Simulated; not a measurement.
Reactions of CH₈BNO₂Si (`COB(N)O[SiH3]`).

Gas-phase electronic energies from the program, PBE0-D4/def2-TZVP geometries. CCSD(T)/CBS adds triple-zeta CCSD(T) − MP2 to the extrapolated MP2 energy (def2 sets, frozen cores). This one scheme is used for every species. def2 core potentials past Kr. For Br, Ge, Sn outer-core shells are correlated without core-valence functions, which leaves a few kJ/mol of doubt a bond. Scalar relativity is left out up to krypton. One conformer a species, not always the lowest.

Task: Order these by ΔE at CCSD(T)/CBS, lowest first. (Best estimate.)
A. `COB(N)O[SiH3]` + `BF` → `COB(N)F` + `BO[SiH3]`
B. `COB(N)O[SiH3]` + `FB(S)[SiH2][SiH3]` → `COB(F)O[SiH3]` + `NB(S)[SiH2][SiH3]`
C. `COB(N)O[SiH3]` + `C[SiH](N)O` → `NB(O)O[SiH3]` + `CO[SiH](C)N`
D. `COB(N)O[SiH3]` + `[Cl][GeH2][Br]` → `NB(Br)O[SiH3]` + `C[O][GeH2][Cl]`
E. `COB(N)O[SiH3]` + `C[SiH](S)Cl` → `NB(Cl)O[SiH3]` + `CO[SiH](C)S`
F. `COB(N)O[SiH3]` + `[CH3][SnH]([NH2])[F]` → `COB(C)N` + `[NH2][SnH]([F])[O][SiH3]`

Result: B (-9.1 kcal/mol), A (-3.7 kcal/mol), C (+0.7 kcal/mol), E (+7.6 kcal/mol), F (+13.5 kcal/mol), D (+19.5 kcal/mol).

Largest T1 diagnostic: 0.015, for `FB(S)[SiH2][SiH3]`.

Wall times of runs on species here: PBE0-D4/def2-TZVP vibrational analysis (12 runs), 2.1 s to 3.4 min each. They ran on 2 to 4 threads of various AMD EPYC, Arm Neoverse and Intel Xeon processors (where recorded). Some shared hosts; development build.
